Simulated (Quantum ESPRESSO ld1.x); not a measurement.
The mean radii <r> (bohr) of the occupied orbitals of an atom or ion are listed with their occupations. All-electron calculation, non-relativistic Kohn-Sham, LDA (Slater exchange, VWN5 correlation), spin-unpolarised, spherical densities, point nucleus. Program: ld1.x of Quantum ESPRESSO 7.5.

| orbital | occ. | <r> |
|---|---|---|
| 1s | 2 | 0.01737 |
| 2s | 2 | 0.07096 |
| 2p | 3 | 0.05963 |

Name the element and its charge.

Answer. Z = 87, francium, charge +80: Fr80+ in [He] 2s2 2p3. The 1s radius gives Z: for a bare nucleus <r> = 1.5/Z, 0.01724 bohr for Z = 87, and screening makes it slightly larger (0.01737 here). The occupations add up to 7, and the charge is Z minus that.

Time and hardware: the calculation behind this took 1.3 s of wall time on one thread (processor not recorded).
